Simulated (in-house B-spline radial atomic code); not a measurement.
Inner levels of protactinium as electrons are removed. A shift is the extra binding of the orbital against the neutral atom ([Rn] 5f2 6d1 7s2). The density at the nucleus is averaged over the nuclear charge. Computed with a radial B-spline atomic code at the basis-set limit: Dirac-Hartree-Fock, average of the configuration, finite nuclei.

| ion | configuration | shift of 4d5/2 (eV) | shift of 3d3/2 (eV) | shift of 3d5/2 (eV) | radius of 4d5/2 (bohr) | radius of 3d3/2 (bohr) | radius of 3d5/2 (bohr) | Σ<r²> (bohr²) | change of density at nucleus (bohr⁻³) |
| --- | --- | --- | --- | --- | --- | --- | --- | --- | --- |
| Pa27+ | [Kr] 4d10 4f14 5s2 5p2 | 677.07 | 707.72 | 706.92 | 0.36187 | 0.1369 | 0.14223 | 6.9345 | 941.07 |
| Pa28+ | [Kr] 4d10 4f14 5s2 5p1 | 717.04 | 750.68 | 749.8 | 0.36124 | 0.13687 | 0.1422 | 6.3703 | 1110.68 |
| Pa29+ | [Kr] 4d10 4f14 5s2 | 757.47 | 794.22 | 793.25 | 0.36059 | 0.13684 | 0.14217 | 5.8205 | 1281.68 |
| Pa30+ | [Kr] 4d10 4f14 5s1 | 800.41 | 840.58 | 839.52 | 0.35979 | 0.13681 | 0.14214 | 5.3493 | -5230.54 |
| Pa31+ | [Kr] 4d10 4f14 | 843.78 | 887.49 | 886.34 | 0.35898 | 0.13678 | 0.14211 | 4.889 | -11963.1 |
| Pa32+ | [Kr] 4d10 4f13 | 903.02 | 958.68 | 957.49 | 0.35664 | 0.13672 | 0.14204 | 4.6799 | -11546.1 |
| Pa33+ | [Kr] 4d10 4f12 | 963.17 | 1031.33 | 1030.09 | 0.35431 | 0.13666 | 0.14196 | 4.4793 | -11109.1 |
| Pa34+ | [Kr] 4d10 4f11 | ? | ? | ? | ? | ? | ? | ? | ? |
| Pa35+ | [Kr] 4d10 4f10 | 1086.18 | 1180.93 | 1179.58 | 0.34967 | 0.13651 | 0.14179 | 4.1017 | -10174.9 |
| Pa36+ | [Kr] 4d10 4f9 | 1149.02 | 1257.87 | 1256.44 | 0.34737 | 0.13643 | 0.1417 | 3.9237 | -9677.9 |
| Pa37+ | [Kr] 4d10 4f8 | 1212.74 | 1336.22 | 1334.69 | 0.34508 | 0.13635 | 0.1416 | 3.7523 | -9160.67 |
| Pa38+ | [Kr] 4d10 4f7 | ? | ? | ? | ? | ? | ? | ? | ? |
| Pa39+ | [Kr] 4d10 4f6 | ? | ? | ? | ? | ? | ? | ? | ? |
| Pa40+ | [Kr] 4d10 4f5 | 1409.11 | 1579.6 | 1577.74 | 0.33831 | 0.13606 | 0.14127 | 3.2746 | -7489.49 |
| Pa41+ | [Kr] 4d10 4f4 | 1476.29 | 1663.47 | 1661.48 | 0.33609 | 0.13596 | 0.14115 | 3.1265 | -6892.26 |
| Pa42+ | [Kr] 4d10 4f3 | 1544.32 | 1748.71 | 1746.56 | 0.33388 | 0.13585 | 0.14102 | 2.9834 | -6275.18 |

Task: Fill in the row of Pa34+.

Result: shift of 4d5/2 (eV): 1024.23; shift of 3d3/2 (eV): 1105.42; shift of 3d5/2 (eV): 1104.13; radius of 4d5/2 (bohr): 0.35198; radius of 3d3/2 (bohr): 0.13659; radius of 3d5/2 (bohr): 0.14188; Σ<r²> (bohr²): 4.2868; change of density at nucleus (bohr⁻³): -10652.

Task: Fill in the row of Pa38+.

Result: shift of 4d5/2 (eV): 1277.33; shift of 3d3/2 (eV): 1415.96; shift of 3d5/2 (eV): 1414.34; radius of 4d5/2 (bohr): 0.34281; radius of 3d3/2 (bohr): 0.13626; radius of 3d5/2 (bohr): 0.1415; Σ<r²> (bohr²): 3.5872; change of density at nucleus (bohr⁻³): -8623.6.

Task: Fill in the row of Pa39+.

Result: shift of 4d5/2 (eV): 1342.79; shift of 3d3/2 (eV): 1497.09; shift of 3d5/2 (eV): 1495.35; radius of 4d5/2 (bohr): 0.34055; radius of 3d3/2 (bohr): 0.13616; radius of 3d5/2 (bohr): 0.14139; Σ<r²> (bohr²): 3.4281; change of density at nucleus (bohr⁻³): -8066.47.

Cost: 17 timed runs behind this took 0.61 to 2.4 s of wall time each (median 0.96 s), on one thread (processor not recorded).
